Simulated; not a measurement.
A set of 12 reactions (group exchange), with CCSD(T)/CBS values in kJ/mol:

```csv
reaction,ΔE
`[SiH3]BS[SiH3]` + `CO[SiH](O)Br` → `CO[Si](O)([SiH3])Br` + `BS[SiH3]`,-7.9
`C=CN[SiH3]` + `CC1B[SiH2]1` → `[SiH3]C1B[SiH2]1` + `C=CNC`,50.9
`[GaH2][C]1=NC1` + `C=NBC` → `CB/N=[CH]\[GaH2]` + `C1=NC1`,75.8
`[F][Ga]([F])[I]` + CH₄ → `[CH3][Ga]([F])[I]` + H–F,64.4
`CB(C)CO` + `[GaH3]` → `C[B]([GaH2])CO` + CH₄,-10.2
`N/C=N/[SiH3]` + `C[O][Sb]([CH3])[O]C` → `C[O][Sb]([SiH3])[O]C` + `C/N=C\N`,105.4
`CC(C)[O][InH2]` + `O[SiH]` → `CC(C)[Si]O` + `[OH][InH2]`,-61.5
`CC[O][SbH][SiH3]` + `CCOCC` → `[CH3][SbH][SiH3]` + `CCOCOCC`,23.7
`[SiH3]B(Cl)[SeH]` + `CC(=N)N` → `N=C(N)[SeH]` + `CB([SiH3])Cl`,80.7
`[OH][GeH]([F])[GeH3]` + `CNCOC` → `C[O][GeH]([OH])[F]` + `CN[CH2][GeH3]`,-47.4
`C/N=C(\C)[SiH3]` + `O=CC(F)(F)Cl` → `O=CC(F)(F)[SiH3]` + `C/N=C(/C)Cl`,-27.5
`[GeH3][Te][GeH3]` + `C=CBr` → `C=[C]([GeH3])Br` + `[GeH3][TeH]`,77.2
```

Isolated molecules relaxed with PBE0-D4/def2-TZVP; ΔE leaves out vibrations. CCSD(T)/CBS is the MP2 limit (def2-TZVPP, def2-QZVPP) plus CCSD(T) − MP2 in def2-TZVPP, frozen cores. This one scheme is used for every species. Double bonds are as drawn, so ΔE can hold a change between cis and trans. DFT in def2-TZVPP. B3LYP here is the variant with VWN-RPA as its local correlation; programs differ in this. def2 core potentials past Kr. For Br, Ga, Ge, I, In, Sb, Se, Te outer-core shells are correlated without core-valence functions, which leaves a few kJ/mol of doubt a bond. Scalar relativity is left out up to krypton. Each species was taken in one conformer, which may not be the lowest. Close contacts that the SMILES don't draw, and that count in the energies: H···Ga 2.00 Å in `CB/N=[CH]\[GaH2]`; O···Ga 2.33 Å in `C[B]([GaH2])CO`.

Q: Give the mean, mean absolute and largest difference (level minus CCSD(T)/CBS, kJ/mol) for: PBE-D4, r2SCAN-D4, PBE0-D4, B3LYP-D4, ωB97X-V, r2SCAN, PBE0, SCS-MP2/def2-TZVPP, CCSD/def2-TZVPP, CCSD(T)/def2-TZVPP, HF/def2-QZVPP, MP2/def2-QZVPP, MP2/CBS(def2), CCSD/CBS(def2). (Best estimate.)

A: the program gave:
```csv
level,mean,mean absolute,largest
PBE-D4,-0.6,7.9,22.4
r2SCAN-D4,1.3,5.4,15.3
PBE0-D4,-0.4,6.5,17.1
B3LYP-D4,2.2,6.5,13.9
ωB97X-V,1.1,5.0,15.0
r2SCAN,1.6,5.4,16.3
PBE0,0.8,6.6,17.2
SCS-MP2/def2-TZVPP,2.1,4.6,15.1
CCSD/def2-TZVPP,1.2,3.4,11.4
CCSD(T)/def2-TZVPP,0.3,3.0,9.7
HF/def2-QZVPP,7.6,9.1,32.9
MP2/def2-QZVPP,0.6,3.4,9.5
MP2/CBS(def2),0.2,3.6,9.2
CCSD/CBS(def2),0.9,1.2,2.9
```

The largest T1 diagnostic in the set is 0.017, for `[OH][InH2]` (customary mark 0.02).

CCSD(T)/CBS is a level of theory with its own doubt, and the functionals carry their triple-zeta basis error, so these figures describe this set and don't rank the functionals.

Wall times of runs on species here (2 to 19 atoms): PBE-D4/def2-TZVPP single point (47 runs), 0.2 to 13 s each on 2 to 4 threads, plus one NVIDIA H100 GPU for 7 of the runs; r2SCAN-D4/def2-TZVPP single point (47 runs), 0.5 to 16 s each on 2 to 4 threads, plus one NVIDIA H100 GPU for 7 of the runs; MP2/def2-QZVPP single point (41 runs), 3.7 to 53 s each on 2 to 4 threads, plus one NVIDIA H100 GPU for 9 of the runs; PBE0-D4/def2-TZVP vibrational analysis (35 runs), 1.2 s to 7.9 min each on 2 to 4 threads, plus one NVIDIA H100 GPU for 4 of the runs. They ran on various AMD EPYC, Arm Neoverse and Intel Xeon processors (where recorded). Some hosts and some GPUs were shared, so the times are rough. The program was a development build.
